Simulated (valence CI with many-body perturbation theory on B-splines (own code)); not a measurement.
**Bk LXIV: magnetic and hyperfine properties of the levels**

Calculated by configuration interaction combined with many-body perturbation theory (CI+MBPT): six valence electrons over a frozen Dirac-Fock core [Ar] 3d10, a basis of 9 s, 9 p, 8 d, 6 f, 3 g, 1 h functions for each j, with the one-electron correlation potential Σ1, the two-electron term Σ2, the three-electron term Σ3, Breit, model QED; selected CI, second order for the rest, scaled by the run's own slope (own B-spline code, finite nucleus).

No measured spectrum was set against this ion. As an estimate, large intervals hold to a few tenths of a per cent, small ones and those within an open d or f shell to about a per cent. Among the levels kept, up to 690 cm⁻¹ of a level comes from second order outside the variational space, and about a tenth of that is noise between levels of different J, which matters for small intervals.

A/g_I is the dipole constant over the nuclear g factor μ/I (μ in nuclear magnetons, uniformly magnetised nucleus), B/Q the quadrupole constant per barn. Both hold the static response of the core; the bare values leave it out. Large factors of s and p1/2 electrons are usually good to 5 to 10 %; those of open d and f shells near neutrality can be off by tens of per cent, and small factors of p3/2, d and f electrons come from cancelling terms and can be off by a factor of two or in sign, in half-filled shells by more. B is blank for J = 1/2, where it vanishes, and for nearly pure S terms. Energies count from the lowest level. Levels with J = 0 are left out.

Levels are named by their leading jj configuration (3d3/2^4 stands for four electrons in 3d with j = 3/2), which in mixed levels can hold well under half, so a name can repeat and another be missing. Letters in brackets count levels of one name in rising energy.

| Level | E (eV) | g | A/g_I (MHz) | A/g_I bare | B/Q (MHz/b) | B/Q bare |
| --- | --- | --- | --- | --- | --- | --- |
| (4s^2 4p1/2^2 4p3/2^2) J=2 | 0.00 | 1.329 | 167000 | 160000 | 18400 | 18000 |
| (4s^2 4p1/2^2 4p3/2 4d3/2) J=2 | 238.81 | 1.046 | 127000 | 124000 | -4540 | -4390 |
| (4s^2 4p1/2^2 4p3/2 4d3/2) J=1 | 244.56 | 1.092 | 122000 | 119000 | -169000 | -165000 |
| (4s^2 4p1/2^2 4p3/2 4d3/2) J=3 | 244.96 | 1.077 | 126000 | 123000 | 411000 | 402000 |
| (4s^2 4p1/2^2 4p3/2 4d5/2) J=4 | 323.14 | 1.247 | 81700 | 79700 | 411000 | 402000 |
| (4s^2 4p1/2^2 4p3/2 4d5/2) J=2 | 329.78 | 1.225 | 49100 | 49000 | -240000 | -234000 |
| (4s^2 4p1/2^2 4p3/2 4d5/2) J=3 | 344.43 | 1.212 | 72000 | 70600 | -27300 | -26200 |
| (4s^2 4p1/2^2 4p3/2 4d5/2) J=1 | 350.40 | 1.062 | -70900 | -65100 | 52100 | 51000 |
| (4s^2 4p1/2 4p3/2^3) J=1 | 407.71 | 1.492 | -461000 | -453000 | -184000 | -179000 |
| (4s^2 4p1/2 4p3/2^3) J=2 | 413.83 | 1.151 | 797000 | 776000 | -386000 | -377000 |
| (4s^2 4p1/2^2 4d3/2^2) J=2 | 482.39 | 0.769 | 87300 | 87900 | 1590 | 1550 |
| (4s^2 4p1/2^2 4d3/2 4d5/2) J=3 | 571.19 | 1.071 | 49200 | 49800 | 9970 | 9700 |
| (4s^2 4p1/2^2 4d3/2 4d5/2) J=4 | 574.67 | 1.038 | 56700 | 57000 | 159000 | 156000 |
| (4s^2 4p1/2^2 4d3/2 4d5/2) J=2 | 577.31 | 1.142 | 38900 | 39500 | -41600 | -41300 |
| (4s 4p1/2^2 4p3/2^3) J=2 | 578.36 | 1.482 | 1860000 | 1810000 | -358000 | -350000 |
| (4s^2 4p1/2^2 4d3/2 4d5/2) J=1 | 581.32 | 1.504 | -4790 | -4230 | 21200 | 20900 |
| (4s 4p1/2^2 4p3/2^3) J=1 | 596.79 | 1.174 | -1450000 | -1410000 | -152000 | -148000 |
| (4s^2 4p1/2^2 4p3/2 4f5/2) J=3 | 597.90 | 0.981 | 55800 | 55300 | -78600 | -77600 |
| (4s^2 4p1/2^2 4p3/2 4f5/2) J=2 | 602.88 | 0.921 | 27900 | 29100 | -236000 | -230000 |
| (4s^2 4p1/2^2 4p3/2 4f5/2) J=1 | 605.43 | 0.479 | -98800 | -90800 | 37700 | 36300 |
| (4s^2 4p1/2^2 4p3/2 4f5/2) J=4 | 609.89 | 1.087 | 69400 | 68700 | 241000 | 234000 |
| (4s^2 4p1/2^2 4p3/2 4f7/2) J=5 | 627.45 | 1.196 | 57000 | 55900 | 356000 | 345000 |
| (4s^2 4p1/2^2 4p3/2 4f7/2) J=3 | 627.65 | 1.150 | 11700 | 12900 | -288000 | -282000 |
| (4s^2 4p1/2^2 4p3/2 4f7/2) J=4 | 628.83 | 1.146 | 43800 | 43500 | -49400 | -50100 |
| (4s^2 4p1/2^2 4p3/2 4f7/2) J=2 | 638.50 | 1.056 | -59500 | -54800 | 93000 | 89000 |
| (4s^2 4p1/2 4p3/2^2 4d3/2) J=2 [a] | 639.70 | 1.030 | 411000 | 401000 | -181000 | -177000 |
| (4s^2 4p1/2 4p3/2^2 4d3/2) J=1 [a] | 639.95 | 1.014 | 327000 | 319000 | -44600 | -43900 |
| (4s^2 4p1/2 4p3/2^2 4d3/2) J=3 [a] | 645.48 | 1.066 | 388000 | 378000 | 11600 | 11700 |
| (4s^2 4p1/2 4p3/2^2 4d3/2) J=4 | 650.62 | 1.044 | 452000 | 441000 | 65500 | 65000 |
| (4s^2 4p1/2 4p3/2^2 4d3/2) J=2 [b] | 659.36 | 0.798 | 669000 | 654000 | 213000 | 209000 |
| (4s^2 4p1/2 4p3/2^2 4d3/2) J=3 [b] | 671.42 | 1.168 | -12800 | -12800 | 38400 | 37900 |
| (4s^2 4p1/2^2 4d5/2^2) J=4 | 673.19 | 1.167 | 36300 | 36700 | 45500 | 44700 |
| (4s^2 4p1/2 4p3/2^2 4d3/2) J=2 [c] | 673.94 | 1.247 | 226000 | 219000 | -10600 | -10900 |
| (4s^2 4p1/2^2 4d5/2^2) J=2 | 675.52 | 1.179 | 28100 | 28900 | -23500 | -23300 |
| (4s^2 4p1/2 4p3/2^2 4d3/2) J=1 [b] | 676.50 | 1.534 | 521000 | 504000 | 31300 | 30700 |
| (4s^2 4p1/2 4p3/2^2 4d3/2) J=1 [c] | 686.46 | 0.845 | -588000 | -570000 | 17200 | 17300 |

Timing: the calculation behind this took 12 min on one thread of Intel Xeon at 2.3 GHz. The host was shared with other jobs.
